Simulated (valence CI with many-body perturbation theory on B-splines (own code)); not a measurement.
Rf99+: key properties

Calculated by relativistic CI+MBPT: three valence electrons over a frozen Dirac-Fock core [He], a basis of 11 s, 11 p, 10 d, 8 f, 5 g, 2 h functions for each j, with the one-electron correlation potential Σ1 (screened to all orders), the two-electron term Σ2, the three-electron term Σ3, Breit, model QED; selected single and double excitations, second order for the rest, scaled by the run's own slope (own B-spline code, finite nucleus).

No measured spectrum was set against this ion. As an estimate, large intervals hold to a few tenths of a per cent, small ones and those within an open d or f shell to about a per cent.

Levels are named by their leading jj configuration (3d3/2^4 stands for four electrons in 3d with j = 3/2), which in mixed levels can hold well under half, so a name can repeat and another be missing.

Rates and lifetimes use the calculated energies. Strong lines usually hold to 10 to 20 %, long lifetimes can be off by a factor of two.

Task: What is the ground level?

Result: (2s^2 2p1/2) J=1/2, composition 100 % 2s2.2p 2P°, g = 0.550.

Task: Among levels below 39083 eV, which E1 lines absorb most strongly from the ground level?

Result: to (2s^2 3d3/2) J=3/2 at 0.04510 nm, f = 0.431; to (2s 2p1/2 2p3/2) J=3/2 at 0.1523 nm, f = 0.340; to (2s 2p1/2 3p1/2) J=3/2 at 0.04866 nm, f = 0.184.

Task: Where does the other parity begin?

Result: At (2s 2p1/2^2) J=1/2, 498 eV.

Task: How well does LS coupling describe the low levels?

Result: Among the lowest 20 levels the leading LS term, summed over configurations, holds 76 % on average. For single configurations the figures are 75 % in LS and 100 % in jj coupling. Terms mix most in the J = 1/2 level at 498 eV, where the leading one holds 46 %.

Task: What is the ionisation energy?

Result: 43379 eV; NIST lists 43400 ± 500 eV (theoretical).

The run behind this took 70 s on one thread of Arm Neoverse V2. The host was shared with other jobs.
